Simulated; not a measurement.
Reactions of C3H8OSi (`C=C[SiH](C)O`).

Program: an electronic-structure code. Geometries: PBE0-D4/def2-TZVP. ΔE: electronic, gas phase. CCSD(T)/CBS is the MP2 limit (def2-TZVPP, def2-QZVPP) plus CCSD(T) − MP2 in def2-TZVPP, frozen cores. This one scheme is used for every species. Functionals use def2-TZVPP. B3LYP here is the variant with VWN-RPA as its local correlation; programs differ in this. Triplets are unrestricted, without spin–orbit coupling. def2 core potentials past Kr. For Ga, I outer-core shells are correlated without core-valence functions, which leaves a few kJ/mol of doubt a bond. Scalar relativity is left out up to krypton. Each species was taken in one conformer, which may not be the lowest.

```
                                                     reaction  CCSD(T)/CBS(def2) (kJ/mol)
                            `C=C[SiH](C)O` → `CC1(O)C[SiH2]1`                         256
    `C=C[SiH](C)O` + `O[SiH2]O` → `C[SiH](O)O[SiH2]O` + `C=C`                        -131
    `C=C[SiH](C)O` + `O[SiH2]O` → `C=C[SiH](O)O[SiH2]O` + CH₄                        -137
`C=C[SiH](C)O` + `[NH2][GaH2]` → `C=C[NH][GaH2]` + `C[SiH2]O`                           ?
                               `C=C[SiH](C)O` → `O[SiH]1CCC1`                          12
                     `C=C[SiH](C)O` + H₂ → `C=C[SiH2]O` + CH₄                           ?
            `C=C[SiH](C)O` → `[CH2]` (triplet) + `C=C[SiH2]O`                         484
                 `C=C[SiH](C)O` + HCl → `C=C[SiH](O)Cl` + CH₄                        -115
      `C=C[SiH](C)O` + `O[SiH3]` → `C=C[SiH](C)O[SiH3]` + H₂O                         -27
                   `C=C[SiH](C)O` + HI → `C=C[SiH](O)I` + CH₄                           ?
```

Task: Fill in the missing values. (Best estimate.)

Result: the program gave: `C=C[SiH](C)O` + `[NH2][GaH2]` → `C=C[NH][GaH2]` + `C[SiH2]O`: +41.7 kJ/mol; `C=C[SiH](C)O` + H₂ → `C=C[SiH2]O` + CH₄: -19.1 kJ/mol; `C=C[SiH](C)O` + HI → `C=C[SiH](O)I` + CH₄: -102.9 kJ/mol.

Largest T1 diagnostic: 0.014, for `C=C[NH][GaH2]`.

Wall times of runs on species here (2 to 16 atoms): PBE0-D4/def2-TZVPP single point (21 runs), 0.05 to 8 s each on 2 to 4 threads, plus one NVIDIA H100 GPU for 3 of the runs; PBE0-D4/def2-TZVP vibrational analysis (18 runs), 0.15 s to 7.6 min each on 2 to 4 threads, plus one NVIDIA H100 GPU for one of the runs. They ran on various AMD EPYC and Arm Neoverse processors (where recorded). Some hosts and some GPUs were shared, and the program was a development build.
